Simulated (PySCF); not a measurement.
# ²⁹Si chemical shifts

How the numbers were obtained: coordinates at the GFN2-xTB level, shielding tensors at PBE0/pcSseg-1 (GIAO), in PySCF 2.14.0 with density-fitted response routines (fast rotation and ring inversion assumed for equivalent nuclei, no solvent model, non-relativistic Hamiltonian, one conformer).

Shieldings were converted by a linear fit to measured shifts: ²⁹Si (scatter 8.9 ppm rms, 25.8 ppm with the 6 outliers that the fit left out vs TMS, solution or neat liquid). Occasional misses reach two or three times the rms, and more in compound classes unlike the fitted ones.

**Question.** Give the ²⁹Si shifts of `N#C[SiH]1SCCS1`, `C[SiH2]C#C[Si@@H]1OCC[C@@H]1Cl`, `C/C(C#N)=C\[Si@@H](O)C(C)C`, `[SiH3]O[C@@]12C=CC[C@@H]1C2`, `C#C[SiH2]O[Si]1(Cl)CCCC1`, `C=C/C=C/C(=C)O[SiH3]`.

**Answer.** 
```json
{"compound": "N#C[SiH]1SCCS1", "environment": "silicon bonded to C, 2 S, H, in a 5-membered ring", "δ (ppm)": "-14.1"}
{"compound": "[CH3:1][SiH2:2][C:3]#[C:4][Si@@H:5]1[O:6][CH2:7][CH2:8][C@@H:9]1[Cl:10]", "environment": "Si5: silicon bonded to 2 C, O, H, in a 5-membered ring", "δ (ppm)": "-20.6"}
{"compound": "[CH3:1][SiH2:2][C:3]#[C:4][Si@@H:5]1[O:6][CH2:7][CH2:8][C@@H:9]1[Cl:10]", "environment": "Si2: silicon bonded to 2 C, 2 H", "δ (ppm)": "-63.6"}
{"compound": "C/C(C#N)=C\\[Si@@H](O)C(C)C", "environment": "silicon bonded to 2 C, O, H", "δ (ppm)": "-13.7"}
{"compound": "[SiH3]O[C@@]12C=CC[C@@H]1C2", "environment": "silicon bonded to O, 3 H", "δ (ppm)": "-40.0"}
{"compound": "[CH:1]#[C:2][SiH2:3][O:4][Si:5]1([Cl:6])[CH2:7][CH2:8][CH2:9][CH2:10]1", "environment": "Si5: silicon bonded to 2 C, Cl, O, in a 5-membered ring", "δ (ppm)": "14.1"}
{"compound": "[CH:1]#[C:2][SiH2:3][O:4][Si:5]1([Cl:6])[CH2:7][CH2:8][CH2:9][CH2:10]1", "environment": "Si3: silicon bonded to C, O, 2 H", "δ (ppm)": "-52.3"}
{"compound": "C=C/C=C/C(=C)O[SiH3]", "environment": "silicon bonded to O, 3 H", "δ (ppm)": "-43.3"}
```

**Question.** Match the shifts -14.1, -36.0, -45.5, -64.2, -82.8 ppm to `N#C[SiH]1SCCS1`, `CCc1ccoc1[SiH3]`, `C=C(C#C[SiH2]C)CO`, `CCCO[Si@@](C)(C#N)OC`, `CC(=O)N[SiH]1CCOCC1`.

**Answer.** -14.1: N#C[SiH]1SCCS1 (silicon bonded to C, 2 S, H, in a 5-membered ring); -36.0: CC(=O)N[SiH]1CCOCC1 (silicon bonded to 2 C, N, H, in a 6-membered ring); -45.5: CCCO[Si@@](C)(C#N)OC (silicon bonded to 2 C, 2 O); -64.2: C=C(C#C[SiH2]C)CO (silicon bonded to 2 C, 2 H); -82.8: CCc1ccoc1[SiH3] (silicon bonded to C, 3 H).

Cost: 11 timed runs behind this (PBE0/pcSseg-1 NMR shielding; inputs of 12 to 23 atoms) took 22 s to 2 min of wall time each (median 61 s), on one thread of various AMD EPYC, Arm Neoverse and Intel Xeon processors (where recorded). Some hosts were shared with other jobs, which can slow a run.
